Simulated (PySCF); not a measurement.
Someone meant to run PBE0/cc-pVDZ (PySCF) on H5AsSi, triplet, at the geometry of the source list (a higher spin typed on purpose: for a closed-shell molecule this is an excited state).

The PySCF input:
```python
from pyscf import gto, scf, dft

mol = gto.Mole()
mol.atom = '''
    Si   -0.828300    0.081700   -0.090000
    As    1.411700   -0.167400   -0.658300
    H    -1.659200   -0.687700   -1.026200
    H    -1.225100    1.489800   -0.207900
    H    -1.181800   -0.359800    1.266700
    H     1.636600   -1.228700    0.384600
    H     1.846200    0.872100    0.331000
'''
mol.basis = 'cc-pvdz'
mol.charge = 0
mol.spin = 2
mol.verbose = 3
mol.build()

mf = dft.UKS(mol)
mf.xc = '0.25*HF + PBE, PBE'
mf.kernel()
```

Output, abridged:

```
converged SCF energy = -2553.54422182311  <S^2> = 2.0110939  2S+1 = 3.0073869
```

Find the mistake and give the fix.

The exchange weights add up to more than one. The run ends without an error, but with the wrong result: -2553.54422 Eh against -2527.72048 Eh for the correct input (-25.82 Eh). Signs: functional in use 0.25*HF + PBE, PBE in place of pbe0. Mend: '0.25*HF + 0.75*PBE, PBE'.
```diff
 mf = dft.UKS(mol)
-mf.xc = '0.25*HF + PBE, PBE'
+mf.xc = 'pbe0'
 mf.kernel()
```
